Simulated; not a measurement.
Results of a calculation; reference values are marked as such.
Task: The mean radii <r> (bohr) of the occupied orbitals of an atom or ion are listed with their occupations. Level of theory: scalar-relativistic Kohn-Sham, B86b exchange with PBE correlation, spin-polarised, spherical densities, point nucleus (a radial shooting solver on a logarithmic mesh with Libxc functionals).

| orbital | occ. | <r> |
|---|---|---|
| 1s up | 1 | 0.01503 |
| 1s down | 1 | 0.01503 |
| 2s up | 1 | 0.06321 |
| 2s down | 1 | 0.06321 |
| 2p up | 3 | 0.05800 |
| 2p down | 3 | 0.05800 |
| 3s up | 1 | 0.1631 |
| 3s down | 1 | 0.1631 |
| 3p up | 3 | 0.1660 |
| 3p down | 3 | 0.1660 |
| 3d up | 5 | 0.1506 |
| 3d down | 5 | 0.1506 |
| 4s up | 1 | 0.3565 |
| 4s down | 1 | 0.3565 |
| 4p up | 3 | 0.3816 |
| 4p down | 3 | 0.3816 |
| 4d up | 5 | 0.3987 |
| 4d down | 5 | 0.3987 |
| 4f up | 7 | 0.4071 |
| 4f down | 7 | 0.4071 |
| 5s up | 1 | 0.7685 |
| 5s down | 1 | 0.7686 |
| 5p up | 3 | 0.8705 |
| 5p down | 3 | 0.8700 |
| 5d up | 5 | 1.075 |
| 5d down | 5 | 1.070 |
| 6s up | 1 | 1.810 |
| 6s down | 1 | 1.800 |
| 6p up | 3 | 2.239 |
| 6p down | 1 | 2.251 |

Name the element and its charge. Open shells, if any, are filled with parallel spins first.

Result: Z = 86, radon, charge +2: Rn2+ in [Hg] 6p4. The 1s radius gives Z: for a bare nucleus <r> = (2 gamma + 1)/(2Z) with gamma = sqrt(1 - (Z/c)^2), 0.01487 bohr for Z = 86, and screening makes it slightly larger (0.01503 here). The occupations add up to 84, and the charge is Z minus that.

The run behind this needed 0.43 s (wall time) on one thread (processor not recorded).
